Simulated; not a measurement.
Dy V, 62 electrons, occupied as [Xe] 4f8 (the NIST ground configuration). Method: Dirac Kohn-Sham, PBE, spin-unpolarised, spherical densities, finite nucleus; open shells fill j = l - 1/2 first; Fermi nuclear charge, rms radius 5.2218 fm; computed with a radial shooting solver on a logarithmic mesh with Libxc functionals.

Radial electron density D(r) = 4 pi r^2 rho(r):

```
   r/bohr * D(r) (the largest magnitude, 117, reaches the edge; | marks zero)
  0.00229 |       *
  0.00303 |           *
 0.004009 |                *
 0.005263 |                      *
 0.006963 |                              *
  0.00914 |                                    *
  0.01209 |                                         *
    0.016 |                                         *
    0.021 |                                       *
  0.02779 |                                     *
  0.03648 |                                       *
  0.04826 |                                                *
  0.06386 |                                                      *
  0.08382 |                                                 *
   0.1109 |                                         *
   0.1456 |                                            *
   0.1926 |                                                *
   0.2548 |                                 *
   0.3345 |                     *
   0.4426 |                        *
   0.5809 |                      *
   0.7686 |            *
    1.017 |      *
    1.335 |    *
    1.766 | *
    2.318 |*
    3.068 *
    4.059 *
```

D(r) has 4 maxima, at r = 0.0147, 0.0649, 0.181, 0.491 bohr, and minima at 0.0282, 0.118, 0.354 bohr, inside which lie 2.01, 11.12, 29.47 electrons.

Cost: the calculation behind this took 0.18 s (wall time) on one thread (processor not recorded).
